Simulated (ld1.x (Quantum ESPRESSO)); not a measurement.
**Pseudopotential generation for zirconium: ultrasoft, PBE, scalar-relativistic.**

ld1.x (Quantum ESPRESSO) 7.5 was run on this input:

```
&input
   title='Zr', zed=40., rel=1, dft='PBE', iswitch=3,
   config='[Kr] 4d2 5s2 5p0',
   nld=3, rlderiv=2.60, eminld=-6.0, emaxld=5.0, deld=0.02
 /
 &inputp
   pseudotype=3, tm=.true., lloc=-2, rcloc=2.35,
   nlcc=.true., new_core_ps=.true.,
   which_augfun='PSQ', rmatch_augfun=1.60,
   file_pseudopw='Zr.UPF', file_wfcaegen='ae.wfc', file_wfcncgen='nc.wfc', file_beta='beta', file_chi='chi', file_wfcusgen='us.wfc'
 /
6
4S  1  0   2.00   0.00  1.80  2.40  0.0
5S  2  0   2.00   0.00  1.80  2.40  0.0
4P  2  1   6.00   0.00  1.85  2.00  0.0
5P  3  1   0.00   0.00  1.85  2.00  0.0
4D  3  2   2.00   0.00  1.45  2.00  0.0
4D  3  2   0.00   0.80  1.45  2.00  0.0
 &test
   configts(1)='4s2 4p6 4d2 5s2 5p0'
 /
```

Command:

```bash
ld1.x < Zr.in > Zr.out
```

Resulting log (shortened: banner, matrices, multipoles, cross overlaps and the repeated all-electron block are left out):

```
[... start of the log left out ...]
     s(3P/3P) =  1.000000  <r> =   0.4621  <r2> =    0.2489  r(max) =   0.4010
     s(4S/4S) =  1.000000  <r> =   1.2129  <r2> =    1.6687  r(max) =   1.0764
     s(4P/4P) =  1.000000  <r> =   1.3687  <r2> =    2.1516  r(max) =   1.1748
     s(3D/3D) =  1.000000  <r> =   0.4525  <r2> =    0.2477  r(max) =   0.3495
     s(4D/4D) =  1.000000  <r> =   2.2977  <r2> =    6.6283  r(max) =   1.5859
     s(5S/5S) =  1.000000  <r> =   3.7281  <r2> =   15.8828  r(max) =   3.1538
     s(5P/5P) =  1.000000  <r> =   5.1644  <r2> =   31.0604  r(max) =   4.1521

     ------------------------ End of All-electron run ------------------------

     --------------------- Generating US pseudopotential ---------------------

      Generating local potential from pseudized AE potential:
      Matching radius rcloc =   2.3500
      Enforcing V''(0)=0 (lloc=-2)

      Local pseudo, rcloc= 2.366 Estimated cut-off energy=     5.87 Ry

      Computing core charge for nlcc:

       r > 0.80 : true rho core
      Core charge pseudized with two Bessel functions
      Integrated core pseudo-charge :  14.71
      Wfc-us  4S rcutus= 2.426  Estimated cut-off energy=     9.81 Ry
      Wfc-us  5S rcutus= 2.426  Estimated cut-off energy=    20.10 Ry
      Wfc-us  4P rcutus= 1.986  Estimated cut-off energy=    21.22 Ry
      Wfc-us  5P rcutus= 1.986  Estimated cut-off energy=    37.94 Ry
      Wfc-us  4D rcutus= 1.986  Estimated cut-off energy=    28.65 Ry
      Wfc-us  4D rcutus= 1.986  Estimated cut-off energy=    32.75 Ry

 %%%%%%%%%%%%%%%%%%%%%%%%%%%%%%%%%%%%%%%%%%%%%%%%%%%%%%%%%%%%%%%%%%%%%%%%%%%%%%
     Error in routine find_q (1):
     problem finding q
 %%%%%%%%%%%%%%%%%%%%%%%%%%%%%%%%%%%%%%%%%%%%%%%%%%%%%%%%%%%%%%%%%%%%%%%%%%%%%%

     stopping ...
```

The run stopped because no Bessel wave vectors were found that match the logarithmic derivative at the chosen radius.

The run took about 0.15 s on one core of a shared server CPU.
